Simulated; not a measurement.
Program: an electronic-structure code.

Input file:

```yaml
crystal:
  periodic: [false, false, false]
  atoms:
    - { symbol: B, position_ang: [0.098493, -0.292552, 0.277074] }
    - { symbol: C, position_ang: [0.087648, 0.187962, 1.783899] }
    - { symbol: H, position_ang: [-0.825601, -0.11332, 2.349031] }
    - { symbol: H, position_ang: [0.986988, -0.162303, 2.340648] }
    - { symbol: H, position_ang: [0.115664, 1.298843, 1.817639] }
    - { symbol: C, position_ang: [1.372387, -0.020239, -0.627408] }
    - { symbol: H, position_ang: [1.881356, -0.968546, -0.908059] }
    - { symbol: H, position_ang: [1.112892, 0.499886, -1.572989] }
    - { symbol: H, position_ang: [2.12527, 0.603003, -0.098061] }
    - { symbol: Cl, position_ang: [-1.539176, 0.084349, -0.598011] }
    - { symbol: O, position_ang: [-0.118775, -1.940344, 0.353885] }
    - { symbol: H, position_ang: [-0.924982, -1.951595, -0.238469] }
    - { symbol: H, position_ang: [-0.468766, -2.091645, 1.261723] }
basis:
  gaussian: { orbitals: def2-SVP }
hamiltonian:
  xc: lda
neb:
  order_check: false
  images: 5
  f_tol: 0.05
  max_iterations: 8
  initial_path: linear
  final_atoms:
    - { symbol: B, position_ang: [-0.0739497, -0.65259063, -0.71796892] }
    - { symbol: C, position_ang: [0.08752947, -0.08681457, 2.40526088] }
    - { symbol: H, position_ang: [-0.42166369, -0.17259315, 3.38561668] }
    - { symbol: H, position_ang: [1.11367654, 0.30488992, 2.55425875] }
    - { symbol: H, position_ang: [-0.48408083, 0.60248812, 1.75037436] }
    - { symbol: C, position_ang: [1.39387762, -0.16763261, -0.81063768] }
    - { symbol: H, position_ang: [2.11667191, -1.0004842, -0.69394244] }
    - { symbol: H, position_ang: [1.58206977, 0.34832262, -1.77749105] }
    - { symbol: H, position_ang: [1.58816156, 0.58816097, -0.01672538] }
    - { symbol: Cl, position_ang: [-1.42045159, 0.49700194, -0.93686574] }
    - { symbol: O, position_ang: [-0.37701388, -1.9423909, -0.48268762] }
    - { symbol: H, position_ang: [-1.34129275, -2.10031696, -0.44284395] }
    - { symbol: H, position_ang: [0.13986356, -1.08454155, 1.9245541] }
  optimiser: quickmin
```

Launched with:

```bash
$ dft run input.yaml --threads 4 --pin off --max-ram 5120MiB --backend cpu --events-out ev --progress --plain --runs-dir out
```

Task: What happens when this is run?

Result: The program refused the input.

```
Error: YAML parse error: error: line 41 column 14: unknown variant `quickmin`, expected one of quadratic_models, fire, lbfgs
  --> <input>:41:14
   |
39 |     - { symbol: H, position_ang: [-1.34129275, -2.10031696, -0.44284395] }
40 |     - { symbol: H, position_ang: [0.13986356, -1.08454155, 1.9245541] }
41 |   optimiser: quickmin
   |              ^ unknown variant `quickmin`, expected one of quadratic_models, fire, lbfgs
```

Timing: the LDA/def2-SVP path search behind this (13 atoms in its input) lasted 0.03 s of wall time on 4 threads of Arm Neoverse V1. The host was shared, so the time is rough. The program was a development build.
